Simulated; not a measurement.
Task: Neutral mendelevium is in [Rn] 5f13 7s2. Calculated with a radial shooting solver on a logarithmic mesh with Libxc functionals: scalar-relativistic Kohn-Sham, PBE, spin-polarised, spherical densities, finite nucleus; Fermi nuclear charge, rms radius of each element as measured or else 0.836 A^(1/3) + 0.57 fm. Open shells are filled with parallel spins first. One electron is removed from 7s, 6s, 6p, 5f in turn, with full relaxation. Which removal costs least, and what does each cost?

Result: 7s 6.580 eV; 5f 11.331 eV; 6p 30.108 eV; 6s 67.135 eV. The 7s electron leaves first. A further rearrangement lowers the ion to [Rn] 5f14, 6.206 eV above the parent.

Cost: 6 timed runs behind this took 0.37 to 6.2 s of wall time each (median 0.37 s), on one thread (processor not recorded).
